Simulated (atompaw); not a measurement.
# LDA (PW92) PAW (atompaw) dataset for fluorine (F), scalar-relativistic all-electron reference.

fluorine (F), PAW, made with atompaw 4.2.0.5 (LDA (PW92), scalar-relativistic). Core [He], reference 2s2 2p5. Waves: 2s (bound): rc 0.70 bohr; 2s channel at -1.4 Ry: rc 0.70 bohr; 2p (bound): rc 1.05 bohr; 2p channel at -0.5 Ry: rc 1.05 bohr. Local part: bessel scheme, radius 0.70 bohr. Core correction: smooth core density matched at 0.60 bohr. Augmentation charge: sinc compensation charge, radius 0.90 bohr; PAW radius 1.05 bohr; waves and projectors: custom rrkj vanderbiltortho.

Calculated quality:

| Property | Result |
| --- | --- |
| Cutoffs needed | 70 Ry and 140 Ry (the cutoffs (Ry, on a coarse ladder) from which the occupation-weighted sum of valence levels, in a spherical-Bessel basis at the reference potential, stays within 10 and 1 mRy of its value at 400 Ry) |
| Ghost test | no extra level below or beside the all-electron valence levels (s, p, d, f tested) (spherical-Bessel basis up to 400 Ry, 20 bohr box) |
| Lowest eigenvalue of the overlap operator | 0.55 (s channel) |
| Overlap eigenvalues printed by atompaw (projector basis) | 0.952, 1.09, 1.33e+04, 4.27e+04 |
| Share of each valence orbital outside the PAW sphere | 2s 39 %, 2p 44 % |

Generation and tests took about 1.2 s on one core of a shared server CPU.
